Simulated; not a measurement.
Geometry optimisation, DFT PBE-D3(BJ), scalar-relativistic, plane waves, PAW.

The input (input.yaml):

```yaml
crystal:
  lattice:
    - [11.518769, 0.0, 0.0]
    - [3.83959, 6.650365, 0.0]
    - [0.0, 0.0, 20.128765]
  atoms:
    - { symbol: H, position: [0.1111111, 0.1666667, 0.0496801] }
    - { symbol: H, position: [0.4444444, 0.1666667, 0.0496801] }
    - { symbol: H, position: [0.7777778, 0.1666667, 0.0496801] }
    - { symbol: H, position: [0.1111111, 0.6666667, 0.0496801] }
    - { symbol: H, position: [0.4444444, 0.6666667, 0.0496801] }
    - { symbol: H, position: [0.7777778, 0.6666667, 0.0496801] }
    - { symbol: Si, position: [0.1111111, 0.1666667, 0.1242004] }
    - { symbol: Si, position: [0.4444444, 0.1666667, 0.1242004] }
    - { symbol: Si, position: [0.7777778, 0.1666667, 0.1242004] }
    - { symbol: Si, position: [0.1111111, 0.6666667, 0.1242004] }
    - { symbol: Si, position: [0.4444444, 0.6666667, 0.1242004] }
    - { symbol: Si, position: [0.7777778, 0.6666667, 0.1242004] }
    - { symbol: Si, position: [-0.1111111, 0.3333333, 0.1631373] }
    - { symbol: Si, position: [0.2222222, 0.3333333, 0.1631373] }
    - { symbol: Si, position: [0.5555556, 0.3333333, 0.1631373] }
    - { symbol: Si, position: [-0.1111111, 0.8333333, 0.1631373] }
    - { symbol: Si, position: [0.2222222, 0.8333333, 0.1631373] }
    - { symbol: Si, position: [0.5555556, 0.8333333, 0.1631373] }
    - { symbol: Si, position: [-0.1111111, 0.3333333, 0.2799482] }
    - { symbol: Si, position: [0.2222222, 0.3333333, 0.2799482] }
    - { symbol: Si, position: [0.5555556, 0.3333333, 0.2799482] }
    - { symbol: Si, position: [-0.1111111, 0.8333333, 0.2799482] }
    - { symbol: Si, position: [0.2222222, 0.8333333, 0.2799482] }
    - { symbol: Si, position: [0.5555556, 0.8333333, 0.2799482] }
    - { symbol: Si, position: [0.0, 0.0, 0.3188852] }
    - { symbol: Si, position: [0.3333333, 0.0, 0.3188852] }
    - { symbol: Si, position: [0.6666667, 0.0, 0.3188852] }
    - { symbol: Si, position: [0.0, 0.5, 0.3188852] }
    - { symbol: Si, position: [0.3333333, 0.5, 0.3188852] }
    - { symbol: Si, position: [0.6666667, 0.5, 0.3188852] }
    - { symbol: F, position: [0.3333333, 0.0, 0.4038382] }
    - { symbol: F, position: [0.6666667, 0.0, 0.4038382] }
    - { symbol: F, position: [0.0, 0.5, 0.4038382] }
    - { symbol: F, position: [0.3333333, 0.5, 0.4038382] }
    - { symbol: F, position: [0.6666667, 0.5, 0.4038382] }
    - { symbol: C, position: [0.6580083, 0.2614042, 0.4406015] }
    - { symbol: F, position: [0.7509107, 0.0675012, 0.4505127] }
    - { symbol: F, position: [0.694372, 0.4007566, 0.4505127] }
    - { symbol: F, position: [0.5287421, 0.3159547, 0.4505127] }
basis:
  ecutwfc: 420.0
kpoints:
  mp_grid: { grid: [1, 2, 1] }
hamiltonian:
  xc: pbe
  dispersion: d3bj
  pseudopotentials: { kind: paw, paw: { folder: soft_1 } }
scf:
  occupations: { method: fermi_dirac, width: 0.02 }
  lower_state_search: "off"
relax:
  f_tol: 0.08
  max_steps: 25
  adjacent_minimum: "off"
  constraints: [{ sites: [0, 1, 2, 3, 4, 5, 6, 7, 8, 9, 10, 11] }]
output:
  write_density: true
  write_potential: true
  elf: true
  volumetric_format: npy
```

Launched with:

```bash
$ dft run input.yaml --threads 2 --pin off --max-ram 5120MiB --backend cpu --events-out ev --progress --plain --runs-dir out
```

Question: Where does it end, and by what steps?

Answer: It did not converge within its limit. Limits of this set-up: coarse k mesh, thin slab, slab without dipole correction. After 24 steps the energy has fallen by 23.509 eV; F38 moved furthest, 3.15 Å. The start is strongly strained (largest force component 33 eV/Å), so its close contacts needn't be bonds. Parted: F35–F38 (1.15 → 3.83 Å). Joined: Si25–C36 (4.20 → 1.97 Å).

```
step  energy less start (eV)  largest force component (eV/Å)  accepted
   0                  0.0000                          33.139       yes
   1                -12.9441                          16.790       yes
   2                -17.6902                           5.814       yes
   3                -19.0763                           2.092       yes
   4                -19.5195                           0.776       yes
   5                -19.6833                           0.529       yes
   6                -19.8131                           0.723       yes
   7                -19.9419                           0.860       yes
   8                -20.0682                           0.871       yes
   9                -20.1952                           0.688       yes
  10                -20.3187                           0.348       yes
  11                -20.4541                           0.376       yes
  12                -20.6258                           0.589       yes
  13                -20.8589                           0.785       yes
  14                -21.1722                           0.973       yes
  15                -21.5513                           1.221       yes
  16                -21.9418                           0.977       yes
  17                -22.2747                           0.430       yes
  18                -22.5966                           0.367       yes
  19                -22.8808                           0.233       yes
  20                -23.0840                           0.442       yes
  21                -23.2424                           0.189       yes
  22                -23.3540                           0.174       yes
  23                -23.4418                           0.213       yes
  24                -23.5088                           0.224       yes
```

```xyz
39
Lattice="11.5188 0.0000 0.0000 3.8396 6.6504 0.0000 0.0000 0.0000 20.1288" Properties=species:S:1:pos:R:3
H 1.920 1.108 1.000
H 5.759 1.108 1.000
H 9.599 1.108 1.000
H 3.840 4.434 1.000
H 7.679 4.434 1.000
H 11.519 4.434 1.000
Si 1.920 1.108 2.500
Si 5.759 1.108 2.500
Si 9.599 1.108 2.500
Si 3.840 4.434 2.500
Si 7.679 4.434 2.500
Si 11.519 4.434 2.500
Si -0.006 2.223 3.256
Si 3.836 2.220 3.254
Si 7.676 2.219 3.272
Si 1.913 5.546 3.258
Si 5.750 5.548 3.282
Si 9.592 5.547 3.220
Si -0.065 2.263 5.598
Si 3.780 2.250 5.599
Si 7.624 2.249 5.628
Si 1.840 5.577 5.600
Si 5.682 5.577 5.646
Si 9.517 5.582 5.540
Si -0.094 0.054 6.351
Si 3.772 0.038 6.351
Si 7.577 0.020 6.347
Si 1.859 3.361 6.353
Si 5.692 3.354 6.373
Si 9.535 3.396 6.349
F 3.844 0.018 7.973
F 7.424 -0.071 7.960
F 1.882 3.335 7.974
F 5.684 3.316 7.997
F 9.543 3.544 7.965
C 11.178 0.186 8.301
F 11.087 -1.013 8.929
F 12.142 0.903 8.930
F 9.987 0.843 8.518
```

Time of the run: 5.4 min on 2 threads of Arm Neoverse V2, on a shared host, peak memory 2.1 GiB.
